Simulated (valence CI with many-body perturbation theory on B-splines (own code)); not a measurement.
**Level structure of Lr LXXI**

Calculated by valence CI with perturbative core correlation (CI+MBPT): five valence electrons over a frozen Dirac-Fock core [Ar] 3d10, radial functions for each j: 11 s, 11 p, 10 d, 8 f, 5 g, 2 h, with the one-electron correlation potential Σ1 (screened to all orders), the two-electron term Σ2, the three-electron term Σ3, Breit, model QED; selected single and double excitations, second order for the rest, scaled by the run's own slope (own B-spline code, finite nucleus).

The last digits are not significant, and no measured levels were compared; by estimate large intervals hold to a few tenths of a per cent, small ones and those within an open d or f shell to about a per cent. Among the levels kept, up to 2200 cm⁻¹ of a level comes from second order outside the variational space, and about a tenth of that is noise between levels of different J, which matters for small intervals.

Levels 136 to 180 of 184, with energies above the lowest level, (4s^2 4p1/2^2 4p3/2) J=3/2. "Leading %" is the weight of the configuration and term that name the level; weights of strongly mixed levels are sums over their largest components and can fall short. In the jj column 3d3/2^4 stands for four electrons in 3d with j = 3/2. Lifetimes count E1, E2, E3, M1 and M2 decay at the calculated energies, and are blank where another channel may lead or the interval is too uncertain; long ones can be off by a factor of two.

| No. | Configuration | Term | J | E (× 10³ cm⁻¹) | Leading % | g | Lifetime | Leading jj |
| --- | --- | --- | --- | --- | --- | --- | --- | --- |
| 136 | 4s²4p4d4f | ²F | 7/2 | 12681 | 33 | 1.110 | 41.1 fs | 4s^2 4p1/2 4d3/2 4f7/2 (92 %) |
| 137 | 4s²4p4d4f | ²G | 9/2 | 12697 | 30 | 1.072 | 47.7 fs | 4s^2 4p1/2 4d3/2 4f7/2 (90 %) |
| 138 | 4s4p³4d | ⁶D° | 1/2 | 12727 | 48 | 2.191 | 294 fs | 4s 4p1/2 4p3/2^2 4d3/2 (98 %) |
| 139 | 4s4p³4d | ⁶D° | 3/2 | 12731 | 34 | 1.296 | 165 fs | 4s 4p1/2 4p3/2^2 4d3/2 (88 %) |
| 140 | 4s²4p4d4f | ²D | 5/2 | 12739 | 33 | 1.210 | 40.3 fs | 4s^2 4p1/2 4d3/2 4f7/2 (93 %) |
| 141 | 4s4p³4d | ⁴F° | 5/2 | 12749 | 36 | 1.213 | 322 fs | 4s 4p1/2 4p3/2^2 4d3/2 (97 %) |
| 142 | 4s4p³4d | ⁴G° | 7/2 | 12823 | 36 | 1.172 | 225 fs | 4s 4p1/2 4p3/2^2 4d3/2 (98 %) |
| 143 | 4s4p³4d | ²G° | 9/2 | 12914 | 46 | 1.150 | 268 fs | 4s 4p1/2 4p3/2^2 4d3/2 (98 %) |
| 144 | 4s4p³4d | ⁴F° | 3/2 | 12952 | 56 | 0.682 | 106 fs | 4s 4p1/2 4p3/2^2 4d3/2 (96 %) |
| 145 | 4s4p³4d | ⁴D° | 5/2 | 13022 | 26 | 1.310 | 56.9 fs | 4s 4p1/2 4p3/2^2 4d3/2 (97 %) |
| 146 | 4s4p³4d | ²F° | 7/2 | 13033 | 30 | 1.209 | 63.6 fs | 4s 4p1/2 4p3/2^2 4d3/2 (93 %) |
| 147 | 4s4p³4d | ⁴D° | 1/2 | 13043 | 65 | 0.512 | 70.0 fs | 4s 4p1/2 4p3/2^2 4d3/2 (93 %) |
| 148 | 4s4p³4d | ⁴P° | 3/2 | 13051 | 31 | 1.445 | 47.8 fs | 4s 4p1/2 4p3/2^2 4d3/2 (96 %) |
| 149 | 4s4p³4d | ²D° | 3/2 | 13088 | 27 | 0.990 | 53.8 fs | 4s 4p1/2 4p3/2^2 4d3/2 (97 %) |
| 150 | 4s4p³4d | ²F° | 5/2 | 13098 | 30 | 1.037 | 59.7 fs | 4s 4p1/2 4p3/2^2 4d3/2 (98 %) |
| 151 | 4s4p³4d | ²G° | 7/2 | 13106 | 61 | 1.038 | 50.2 fs | 4s 4p1/2 4p3/2^2 4d3/2 (97 %) |
| 152 | 4s4p³4d | ²F° | 5/2 | 13112 | 32 | 1.020 | 65.6 fs | 4s 4p1/2 4p3/2^2 4d3/2 (97 %) |
| 153 | 4s²4p4d4f | ⁴H | 9/2 | 13129 | 32 | 0.971 | 407 fs | 4s^2 4p1/2 4d5/2 4f5/2 (98 %) |
| 154 | 4s²4p4d4f | ⁴G | 7/2 | 13136 | 27 | 0.984 | 376 fs | 4s^2 4p1/2 4d5/2 4f5/2 (98 %) |
| 155 | 4s²4p4d4f | ⁴F | 5/2 | 13149 | 31 | 0.940 | 367 fs | 4s^2 4p1/2 4d5/2 4f5/2 (97 %) |
| 156 | 4s²4p4d4f | ⁴D | 3/2 | 13179 | 31 | 0.908 | 359 fs | 4s^2 4p1/2 4d5/2 4f5/2 (97 %) |
| 157 | 4s²4p4d4f | ⁴D | 1/2 | 13210 | 74 | 0.208 | 357 fs | 4s^2 4p1/2 4d5/2 4f5/2 (98 %) |
| 158 | 4s²4p4d4f | ²I | 11/2 | 13214 | 37 | 1.008 | 423 fs | 4s^2 4p1/2 4d5/2 4f5/2 (93 %) |
| 159 | 4s²4p4d4f | ²F | 7/2 | 13220 | 29 | 1.050 | 374 fs | 4s^2 4p1/2 4d5/2 4f5/2 (96 %) |
| 160 | 4s²4p4d4f | ²D | 5/2 | 13239 | 27 | 1.078 | 386 fs | 4s^2 4p1/2 4d5/2 4f5/2 (96 %) |
| 161 | 4s4p³4d | ²P° | 1/2 | 13246 | 45 | 0.663 | 33.9 fs | 4s 4p1/2 4p3/2^2 4d3/2 (97 %) |
| 162 | 4s4p³4d | ²P° | 3/2 | 13259 | 31 | 1.236 | 42.2 fs | 4s 4p1/2 4p3/2^2 4d3/2 (93 %) |
| 163 | 4s4p³4d | ²F° | 5/2 | 13279 | 31 | 1.038 | 32.7 fs | 4s 4p1/2 4p3/2^2 4d3/2 (91 %) |
| 164 | 4s²4p4d4f | ⁴D | 3/2 | 13281 | 27 | 1.075 | 413 fs | 4s^2 4p1/2 4d5/2 4f5/2 (97 %) |
| 165 | 4s²4p4d4f | ²G | 9/2 | 13282 | 38 | 1.088 | 321 fs | 4s^2 4p1/2 4d5/2 4f5/2 (89 %) |
| 166 | 4s4p³4d | ²P° | 1/2 | 13300 | 36 | 1.120 | 32.6 fs | 4s 4p1/2 4p3/2^2 4d3/2 (93 %) |
| 167 | 4s4p³4d | ²D° | 3/2 | 13308 | 20 | 1.099 | 29.3 fs | 4s 4p1/2 4p3/2^2 4d3/2 (80 %) |
| 168 | 4s²4p4d4f | ⁴P | 1/2 | 13311 | 40 | 1.644 | 409 fs | 4s^2 4p1/2 4d5/2 4f5/2 (98 %) |
| 169 | 4s²4p4d4f | ⁴G | 11/2 | 13376 | 57 | 1.195 | 682 fs | 4s^2 4p1/2 4d5/2 4f7/2 (99 %) |
| 170 | 4s²4p4d4f | ⁴D | 7/2 | 13397 | 36 | 1.218 | 527 fs | 4s^2 4p1/2 4d5/2 4f7/2 (98 %) |
| 171 | 4s²4p4d4f | ²I | 13/2 | 13410 | 40 | 1.120 | 830 fs | 4s^2 4p1/2 4d5/2 4f7/2 (99 %) |
| 172 | 4s²4p4d4f | ²G | 9/2 | 13418 | 35 | 1.105 | 584 fs | 4s^2 4p1/2 4d5/2 4f7/2 (98 %) |
| 173 | 4s²4p4d4f | ²P | 3/2 | 13492 | 28 | 1.293 | 476 fs | 4s^2 4p1/2 4d5/2 4f7/2 (96 %) |
| 174 | 4s²4p4d4f | ²F | 5/2 | 13499 | 37 | 1.076 | 478 fs | 4s^2 4p1/2 4d5/2 4f7/2 (97 %) |
| 175 | 4s4p²4d4f | ⁴H° | 7/2 | 13531 | 43 | 0.683 | 3.70 ps | 4s 4p1/2^2 4d3/2 4f5/2 (99 %) |
| 176 | 4s²4p4d4f | ²G | 7/2 | 13556 | 37 | 1.064 | 462 fs | 4s^2 4p1/2 4d5/2 4f7/2 (98 %) |
| 177 | 4s²4p4d4f | ²D | 5/2 | 13558 | 33 | 1.205 | 416 fs | 4s^2 4p1/2 4d5/2 4f7/2 (97 %) |
| 178 | 4s²4p4d4f | ⁴F | 9/2 | 13558 | 35 | 1.164 | 373 fs | 4s^2 4p1/2 4d5/2 4f7/2 (92 %) |
| 179 | 4s²4p4d4f | ²H | 11/2 | 13559 | 36 | 1.086 | 458 fs | 4s^2 4p1/2 4d5/2 4f7/2 (96 %) |
| 180 | 4s²4p²5s | ⁴P | 1/2 | 13569 | 45 | 1.988 | 19.6 fs | 4s^2 4p1/2^2 5s (99 %) |

Where two levels of one J and parity lie close, their mixing, g and order are uncertain.

Time and hardware: the run behind this needed 5.4 min on one thread of Arm Neoverse V1. The host was shared with other jobs, which can slow a run.
